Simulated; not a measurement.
Task: Coulomb parameter of the 5d shell of the gold ion Au+ in the model configuration [Xe] 4f14 5d9 6s1, as a second difference U = [E(n + 1) + E(n - 1) - 2 E(n)] / (1)^2 with all orbitals relaxed. "Bare": the charge of the atom changes with n. "Screened": the 6s shell takes up the change at fixed total charge, which measures U(5d,5d) + U(6s,6s) - 2 U(5d,6s). All-electron calculation, scalar-relativistic Kohn-Sham, PBE, spin-unpolarised, spherical densities, finite nucleus; Fermi nuclear charge, rms radius 5.4371 fm. Program: a radial shooting solver on a logarithmic mesh with Libxc functionals. Estimate both.

Result: U(bare) = 11.606 eV, U(screened by 6s) = 1.262 eV, against the Slater integral F0(5d,5d) = 16.153 eV with frozen orbitals.

Cost: 5 timed runs behind this took 0.15 to 0.16 s of wall time each (median 0.16 s), on one thread (processor not recorded).
